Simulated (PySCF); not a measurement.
Vertical excitation energies

C5H11AsO.
SMILES: `OC[C@@H]1CCC[AsH]1`

Method: TDDFT CAM-B3LYP/def2-SVPD, vertical, gas phase, core orbitals frozen in the response in PySCF. The structure is a single PBE0-D3(BJ)/def2-SVP conformer in the gas phase; no vibrational or solvent corrections. The CAM-B3LYP/def2-SVPD calculation is non-relativistic and has no spin–orbit coupling, an omission that weighs most on arsenic.

List the vertical singlet excitations with oscillator strengths and describe the spectrum.

| state | E (eV) | λ (nm) | f | main configurations (H = HOMO, L = LUMO) |
| --- | --- | --- | --- | --- |
| S1 | 6.07 | 204.1 | 0.048 | H→L (85%), H→L+3 (9%) |
| S2 | 6.27 | 197.6 | 0.064 | H→L+1 (86%) |
| S3 | 6.84 | 181.3 | 0.104 | H→L+2 (52%), H→L+3 (18%), H→L+4 (9%) |
| S4 | 7.21 | 172.0 | 0.018 | H-1→L+1 (77%) |
| S5 | 7.33 | 169.1 | 0.041 | H→L+2 (29%), H→L+3 (27%), H→L+4 (9%) |
| S6 | 7.42 | 167.0 | 0.019 | H-2→L (40%), H-1→L (25%), H→L+4 (10%) |
| S7 | 7.64 | 162.2 | 0.0060 | H→L+4 (55%), H→L+3 (18%), H-2→L+1 (8%) |
| S8 | 7.74 | 160.2 | 0.0076 | H-1→L (53%), H-2→L (19%) |
| S9 | 7.97 | 155.5 | 0.051 | H→L+5 (29%), H-3→L+1 (16%), H-2→L+1 (12%) |
| S10 | 8.03 | 154.3 | 0.123 | H-2→L+1 (40%), H→L+5 (26%), H→L+3 (14%) |

Triplets, Tamm–Dancoff:

```tsv
state	E (eV)	λ (nm)	main configurations (H = HOMO, L = LUMO)
T1	5.20	238.3	H→L (55%), H→L+1 (15%), H→L+3 (8%)
T2	5.25	236.0	H→L+1 (46%), H→L+3 (18%), H→L+2 (16%)
T3	6.42	193.1	H→L+2 (30%), H→L+1 (21%), H→L+3 (10%)
T4	6.90	179.8	H-1→L+1 (63%)
```

The lowest singlet lies at 6.07 eV (204 nm, ultraviolet) and is of moderate strength; its leading configuration is HOMO→LUMO (85%). The most intense listed level is S10 at 8.03 eV (154 nm, f = 0.123), 1.96 eV above S1. It is the last of those listed, so stronger ones may follow. Löwdin shares by element: HOMO arsenic 59%, carbon 18% or more, hydrogen 6% or more (atoms not listed hold the other 16%); LUMO arsenic 29%, hydrogen 18% or more, carbon 12% or more (atoms not listed hold the other 41%). Weighted by f, the mean energy of these states is 7.22 eV. Of the 10 states listed, 8 reach f = 0.01 and none stays under 0.0005. The listed states span 1.96 eV, and the widest gap between neighbours is 0.56 eV (S2 to S3). The vertical ionisation energy (ΔSCF) is 9.03 eV, 1.00 eV above S10. Singlets were solved by full linear response, triplets in the Tamm–Dancoff approximation.

Without π bonds the low states are Rydberg-like; a valence basis with one diffuse set may place them up to an eV too high.

Run time: the TDDFT CAM-B3LYP/def2-SVPD run behind this (18 atoms in its input) took 4.1 min on one thread of Arm Neoverse V2, with a peak memory of 1.5 GiB. The host was shared with other jobs, which can slow a run.
